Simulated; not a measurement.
Reactions of ClH2ISn, SMILES `[Cl][SnH2][I]`.

Gas-phase electronic energies from the program, PBE0-D4/def2-TZVP geometries. CCSD(T)/CBS adds triple-zeta CCSD(T) − MP2 to the extrapolated MP2 energy (def2 sets, frozen cores). This one scheme is used for every species, atoms too. Open shells (•) are unrestricted, without spin–orbit coupling. Spin–orbit coupling would lower the free atoms: a little for Cl; strongly for I, Sn. Elements past krypton have def2 core potentials. For Br, I, Sn outer-core shells are correlated without core-valence functions, so the limit isn't a true one: a few kJ/mol of doubt a bond, and 10 to 20 or more in all where bonds break to atoms. Scalar relativity is left out up to krypton. Each species was taken in one conformer, which may not be the lowest.

(1) Order these by ΔE at CCSD(T)/CBS, lowest first. (An estimate is asked.)
A. `[Cl][SnH2][I]` → Cl• + 2 H• + I• + Sn•
B. `[Cl][SnH2][I]` + H–F → `[F][SnH2][I]` + HCl
C. `[Cl][SnH2][I]` → I• + `[Cl][SnH2]`•
D. `[Cl][SnH2][I]` + HBr → `[Cl][SnH2][Br]` + HI
E. `[Cl][SnH2][I]` + silanol → `[SiH3][O][SnH2][Cl]` + HI
F. `[Cl][SnH2][I]` + `C#N` → `N#[C][SnH2][Cl]` + HI
G. `[Cl][SnH2][I]` + HI → `[I][SnH2][I]` + HCl

Largest T1 diagnostic: 0.015, for `[Cl][SnH2]`•.

## Answers

(1) G (-0.28 eV), D (+0.10 eV), B (+0.40 eV), E (+0.73 eV), F (+1.00 eV), C (+3.30 eV), A (+11.93 eV).

Wall-clock times of runs on species here (2 to 9 atoms): PBE0-D4/def2-TZVP relaxation (13 runs), 0.65 to 36 s each; PBE0-D4/def2-TZVP vibrational analysis (13 runs), 1.2 s to 1.7 min each. They ran on 2 to 4 threads of various AMD EPYC, Arm Neoverse and Intel Xeon processors (where recorded). Some hosts were shared, and the program was a development build.
